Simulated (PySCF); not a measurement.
# Two-component Hartree-Fock for Cf⁶⁹⁺ (californium, charge +69)

Start: [Ar] 3d10 4s1; 4s1/2 filled at m_j = +1/2. Calculated with PySCF 2.14 in an even-tempered Gaussian basis (15 s from 14 bohr⁻², ratio 2.8; 14 p from 18 bohr⁻², ratio 2.8; 8 d from 32 bohr⁻², ratio 2.8; 4 f from 69 bohr⁻², ratio 3): generalised Hartree-Fock with the X2C-1e Hamiltonian and a Gaussian nucleus; one run each with spin-orbit coupling (SO) switched off, then screened by Boettger's factors.

```tsv
spinor shell	electrons	ε, spin-free (eV)	ε, screened SO (eV)	weight of nominal j (screened SO)	rms radius, screened SO (bohr)
1s1/2	2	-140542.7	-140431.0	1.000	0.0138
2s1/2	2	-30803.3	-30769.6	1.000	0.0560
2p1/2	2	-25934.0	-29894.3	1.000	0.0466
2p3/2	4	-25934.0	-24603.3	1.000	0.0569
3s1/2	2	-11149.7	-11140.3	1.000	0.142
3p1/2	2	-9785.3	-10758.8	1.000	0.134
3p3/2	4	-9785.3	-9448.2	1.000	0.152
3d3/2	4	-8732.6	-8887.8	1.000	0.131
3d5/2	6	-8732.6	-8627.5	1.000	0.135
4s1/2	1	-5496.2	-5494.1	1.000	0.289
```

```json
{"quantity": "E (hartree)", "spin-free": "-28466.75841", "screened SO": "-28593.11737"}
{"quantity": "M_J", "spin-free": "1/2", "screened SO": "1/2"}
{"quantity": "⟨J²⟩", "spin-free": "0.750", "screened SO": "0.750"}
{"quantity": "⟨L²⟩", "spin-free": "0.000", "screened SO": "0.232"}
{"quantity": "⟨S²⟩", "spin-free": "0.750", "screened SO": "0.982"}
```

Each row is a mean over spinors that exchange with the open shell spreads, by up to 9.459 eV (3s1/2).

Breit and QED terms are absent; they matter most for the inner s and p1/2 levels.

Densities and radii are taken from the X2C orbitals without a picture-change correction, which distorts them close to the nucleus.

Without spin-orbit coupling the j labels of p, d and f shells carry no meaning; the spin-free column gives the mean over the occupied spinors of each nl shell.
